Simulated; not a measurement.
Ru+, 43 electrons, occupied as [Ar] 3d10 4s2 4p4 4d7 5d2 (not the ground configuration). All-electron calculation, Dirac Kohn-Sham, LDA (Slater exchange, Perdew-Wang correlation), spin-unpolarised, spherical densities, finite nucleus; open shells fill j = l - 1/2 first; Fermi nuclear charge, rms radius 4.4809 fm. Program: a radial shooting solver on a logarithmic mesh with Libxc functionals.

Radial electron density D(r) = 4 pi r^2 rho(r):

```
   r/bohr * D(r) (the largest magnitude, 68.2, reaches the edge; | marks zero)
 0.002436 |   *
 0.003302 |     *
 0.004475 |         *
 0.006017 |              *
 0.008154 |                      *
  0.01105 |                              *
  0.01498 |                                      *
   0.0203 |                                            *
  0.02751 |                                            *
  0.03728 |                                        *
  0.05053 |                                      *
  0.06848 |                                            *
  0.09281 |                                                      *
   0.1258 |                                                    *
   0.1691 |                                       *
   0.2292 |                                    *
   0.3106 |                                           *
    0.421 |                                 *
   0.5705 |               *
   0.7732 |         *
    1.048 |          *
     1.42 |      *
    1.925 | *
    2.609 |*
    3.507 *
    4.753 *
    6.442 *
     8.73 *
    11.83 *
```

D(r) has 5 maxima, at r = 0.0236, 0.104, 0.318, 0.944, 4.12 bohr, and minima at 0.0474, 0.207, 0.767, 3.48 bohr, inside which lie 2.06, 11.16, 29.29, 41.34 electrons.

Run time: the run behind this took 0.17 s of wall time on one thread of Arm Neoverse N1. The host was shared, so the time is rough.
